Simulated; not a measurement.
Two members of one family (Tin-oxo cages), computed with an electronic-structure code in the gas phase; def2 core potentials for Sn, no spin–orbit coupling. The two geometries come from different levels. A dash marks a value that wasn't run or was left out as unsound. The structures are stationary points that may keep the symmetry of their start.

First: [(RSn)12O14(OH)6]2+, R = Me (singlet, charge 2, PBE-D4/def2-SVP geometry).

```xyz
86

Sn    0.006   -3.190    1.428
Sn   -2.065   -2.556   -1.211
Sn   -2.728   -1.189    1.837
Sn   -0.668   -0.240   -3.204
Sn   -1.766    2.028    1.856
Sn    2.758   -1.284    1.170
Sn    0.659    0.250    3.183
Sn    1.754   -2.025   -1.872
Sn   -2.779    1.282   -1.184
Sn   -0.024    3.187   -1.450
Sn    2.050    2.567    1.191
Sn    2.708    1.195   -1.863
O    -1.146   -1.662    0.491
O     1.108   -1.662    2.478
O     1.629   -2.742    0.084
O    -0.273   -2.167   -2.346
O    -2.406   -0.595   -2.016
O    -1.400    0.174    2.859
O    -3.014    0.665    0.793
O     1.388   -0.174   -2.862
O    -1.126    1.663   -2.482
O     0.262    2.170    2.326
O    -1.646    2.747   -0.099
O     2.405    0.599    1.999
O     3.014   -0.662   -0.804
O     1.133    1.665   -0.506
O    -1.126   -4.195   -0.128
O    -1.742   -2.929    2.690
O    -3.712   -2.210    0.182
O     1.111    4.199    0.110
O     1.639    2.836   -2.821
O     3.636    2.356   -0.277
C     0.825   -4.927    2.393
C    -3.144   -3.738   -2.647
C    -4.401   -1.108    3.184
C    -1.088   -0.386   -5.295
C    -2.916    3.359    3.075
C     4.568   -2.120    1.944
C     1.092    0.407    5.271
C     2.909   -3.355   -3.087
C    -4.595    2.107   -1.952
C    -0.826    4.938   -2.404
C     3.132    3.730    2.640
C     4.394    1.109   -3.193
H    -0.871   -5.048   -0.529
H    -1.791   -3.194    3.628
H    -4.368   -2.912    0.355
H     0.858    5.050    0.512
H     2.132    3.590   -3.199
H     4.589    2.350   -0.067
H     0.026   -5.680    2.523
H     1.635   -5.328    1.757
H     1.230   -4.622    3.375
H    -3.970   -3.122   -3.049
H    -2.446   -4.020   -3.457
H    -3.543   -4.644   -2.154
H    -4.053   -0.681    4.144
H    -5.172   -0.458    2.732
H    -4.801   -2.126    3.342
H    -2.156   -0.148   -5.456
H    -0.445    0.336   -5.831
H    -0.869   -1.418   -5.623
H    -2.267    3.748    3.881
H    -3.282    4.186    2.440
H    -3.767    2.796    3.502
H     5.112   -2.616    1.119
H     5.177   -1.303    2.372
H     4.305   -2.851    2.731
H     2.154    0.148    5.432
H     0.897    1.448    5.589
H     0.436   -0.291    5.824
H     2.254   -3.766   -3.877
H     3.743   -2.785   -3.535
H     3.297   -4.167   -2.445
H    -5.077    2.704   -1.158
H    -4.348    2.744   -2.822
H    -5.252    1.272   -2.261
H    -0.039    5.709   -2.486
H    -1.185    4.647   -3.408
H    -1.665    5.313   -1.789
H     3.944    3.106    3.056
H     3.549    4.626    2.146
H     2.431    4.022    3.443
H     4.029    0.794   -4.188
H     4.868    2.106   -3.256
H     5.112    0.369   -2.795
```

| level | HOMO (eV) | LUMO (eV) | gap (eV) | vertical EA (eV) |
| --- | --- | --- | --- | --- |
| PBE-D4/def2-SVP | -10.98 | -7.44 | 3.54 | 6.15 |
| r2SCAN-D4/def2-SVP | -11.30 | -7.30 | 4.00 | – |
| r2SCAN-D4/def2-mTZVP | -11.32 | -7.42 | 3.90 | – |
| PBE0-D4/def2-SVP | -12.29 | -6.69 | 5.59 | 5.81 |

Second: [(RSn)12O14(OH)6]2+, R = Et (singlet, charge 2, r2SCAN-D4/def2-SVP geometry).

Cartesian coordinates in Å:
```
Sn -1.034 1.635 2.886
Sn -3.346 0.122 0.921
Sn -1.822 2.960 -0.136
Sn -1.962 -2.516 -0.581
Sn 0.550 2.176 -2.343
Sn 1.863 -0.002 2.659
Sn 1.963 2.516 0.580
Sn -0.550 -2.176 2.342
Sn -1.863 0.002 -2.659
Sn 1.034 -1.636 -2.887
Sn 3.346 -0.123 -0.922
Sn 1.822 -2.960 0.136
O -1.512 1.153 0.895
O 0.998 1.893 2.300
O -0.188 -0.309 3.133
O -2.291 -1.684 1.338
O -2.910 -0.663 -1.012
O 0.281 3.102 -0.454
O -1.517 1.924 -1.977
O -0.281 -3.102 0.454
O -0.998 -1.893 -2.300
O 2.291 1.683 -1.339
O 0.188 0.309 -3.133
O 2.910 0.662 1.012
O 1.518 -1.925 1.977
O 1.512 -1.154 -0.896
O -3.033 0.824 2.940
O -1.563 3.492 1.934
O -3.766 2.062 0.080
O 3.033 -0.825 -2.940
O 1.561 -3.493 -1.934
O 3.767 -2.062 -0.081
C -0.945 2.342 4.918
C -2.169 3.136 5.355
C -5.373 -0.554 1.178
C -6.295 0.485 1.802
C -2.456 4.886 -0.857
C -1.376 5.957 -0.762
C -3.309 -4.109 -1.072
C -4.033 -3.837 -2.386
C 1.001 3.693 -3.791
C 2.098 4.627 -3.295
C 3.004 -0.105 4.470
C 2.506 -1.230 5.372
C 3.311 4.109 1.072
C 4.034 3.835 2.385
C -1.000 -3.692 3.791
C -2.100 -4.625 3.296
C -3.004 0.106 -4.471
C -2.504 1.229 -5.373
C 0.946 -2.341 -4.919
C 2.168 -3.138 -5.355
C 5.373 0.553 -1.177
C 6.294 -0.484 -1.807
C 2.457 -4.886 0.855
C 1.374 -5.954 0.772
H -3.486 0.493 3.727
H -1.627 4.369 2.334
H -4.591 2.357 -0.330
H 3.486 -0.493 -3.728
H 1.636 -4.368 -2.336
H 4.590 -2.355 0.332
H -0.794 1.438 5.531
H -0.020 2.937 4.977
H -2.072 3.456 6.405
H -2.313 4.045 4.751
H -3.096 2.546 5.278
H -5.710 -0.863 0.175
H -5.295 -1.466 1.793
H -7.309 0.075 1.937
H -5.940 0.814 2.791
H -6.390 1.386 1.177
H -2.786 4.720 -1.895
H -3.348 5.146 -0.264
H -1.755 6.925 -1.126
H -1.034 6.110 0.275
H -0.487 5.699 -1.360
H -2.704 -5.029 -1.105
H -4.001 -4.197 -0.218
H -4.724 -4.662 -2.621
H -4.628 -2.910 -2.342
H -3.330 -3.746 -3.228
H 1.280 3.167 -4.718
H 0.051 4.218 -3.982
H 2.309 5.402 -4.049
H 1.808 5.144 -2.366
H 3.038 4.088 -3.099
H 4.055 -0.239 4.168
H 2.918 0.887 4.942
H 3.100 -1.267 6.299
H 1.452 -1.085 5.661
H 2.590 -2.213 4.885
H 4.001 4.197 0.218
H 2.704 5.028 1.104
H 4.725 4.660 2.619
H 3.330 3.745 3.228
H 4.629 2.909 2.340
H -0.052 -4.220 3.981
H -1.277 -3.167 4.719
H -2.311 -5.400 4.050
H -3.040 -4.085 3.103
H -1.813 -5.142 2.367
H -2.919 -0.886 -4.942
H -4.055 0.239 -4.169
H -3.099 1.266 -6.299
H -2.590 2.212 -4.886
H -1.452 1.085 -5.662
H 0.018 -2.934 -4.980
H 0.799 -1.437 -5.532
H 2.071 -3.456 -6.406
H 3.097 -2.552 -5.275
H 2.308 -4.048 -4.753
H 5.295 1.467 -1.789
H 5.711 0.859 -0.173
H 7.309 -0.074 -1.940
H 6.387 -1.388 -1.186
H 5.938 -0.807 -2.798
H 3.345 -5.149 0.257
H 2.796 -4.718 1.891
H 1.755 -6.923 1.135
H 0.492 -5.695 1.377
H 1.023 -6.108 -0.261
```

Estimate the same table for the second.


```tsv
level	HOMO (eV)	LUMO (eV)	gap (eV)	vertical EA (eV)
PBE-D4/def2-SVP	-10.39	-7.00	3.39	5.79
r2SCAN-D4/def2-SVP	-10.68	-6.86	3.82	–
r2SCAN-D4/def2-mTZVP	-10.67	-6.96	3.71	–
PBE0-D4/def2-SVP	-11.64	-6.25	5.39	5.43
```

Wall times: r2SCAN-D4/def2-SVP single point (2 runs, 86 to 122 atoms), 6.5 to 11 s each; PBE-D4/def2-SVP single point (4 runs, 86 to 122 atoms), 7.5 to 15 s each; r2SCAN-D4/def2-mTZVP single point (2 runs, 86 to 122 atoms), 11 to 18 s each; PBE0-D4/def2-SVP single point (8 runs, 86 to 122 atoms), 8.5 to 82 s each; PBE-D4/def2-SVP relaxation (86 atoms), 2.9 min; r2SCAN-D4/def2-SVP relaxation (122 atoms), 4.8 min. They ran on one NVIDIA H100 GPU, with 11 threads of AMD EPYC 7R13. Launch command of the longest: `dft run in.yaml --threads 11 --pin off --events-out ev --progress --plain --max-ram 174080MiB --backend cuda --devices 0, --max-vram 75GiB`. This isn't a like-for-like benchmark. The hosts were shared, and the program was a development build.
